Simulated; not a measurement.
Neutral berkelium inside a hard spherical wall (all orbitals vanish at R), configuration held at [Rn] 5f9 7s2 and not refilled when levels cross. Method: scalar-relativistic Kohn-Sham, PBEsol, spin-polarised, spherical densities, finite nucleus; open shells are filled with parallel spins first (spin-orbit coupling, left out, can overturn this in heavy ions); Fermi nuclear charge, rms radius 5.82 fm (estimated from 0.836 A^(1/3) + 0.57 fm); computed with a radial shooting solver on a logarithmic mesh with Libxc functionals. Eigenvalues in eV for spin up, with the zero of energy where the potential of the charges vanishes at infinity; a dash marks a level that is unbound or too diffuse for the functional's potential to be trusted. A positive occupied level is held by the wall or, in an anion where self-interaction has pushed it up, behind a barrier. The pressure on the wall is -dE/dV.

R (bohr)  E (hartree)  kinetic (hartree)    e(6s)    e(6p)   e(5f)   e(7s)  e(6d, empty)  e(7p, empty)  pressure (GPa)
free      -32040.7062          38527.232  -55.428  -24.595  -4.722  -4.076        -1.131        -0.891               0
20        -32040.7062          38527.232  -55.428  -24.595  -4.722  -4.076        -1.131        -0.890        < 0.0001
12        -32040.7060          38527.235  -55.404  -24.571  -4.698  -4.057        -1.099        -0.763         0.00430
7         -32040.6695          38527.476  -54.365  -23.555  -3.674  -3.006         0.005         1.656            1.70
6         -32040.6086          38527.789  -53.428  -22.662  -2.746  -1.741         1.075         4.081            6.31
4         -32039.8223          38531.316  -47.759  -17.430   3.148   9.875         8.609        23.143             167
3.5       -32038.9494          38535.157  -43.716  -13.518   7.608  20.262        14.536        38.302             491
3         -32036.8597          38544.007  -36.401   -5.787  15.954  41.557        26.122        67.099            1680
2.5       -32031.2295          38566.183  -21.748   11.523  32.518  89.086        51.424        126.78            6870
2         -32013.6077          38629.987   14.229   57.511  68.435  206.94        115.52        266.03           36300
1.5       -31943.2754          38867.085   140.38   217.84  164.85  555.88        315.94        657.92          292000

Timing: 11 timed runs behind this needed 0.36 to 0.48 s of wall time each (median 0.4 s), on one thread (processor not recorded).
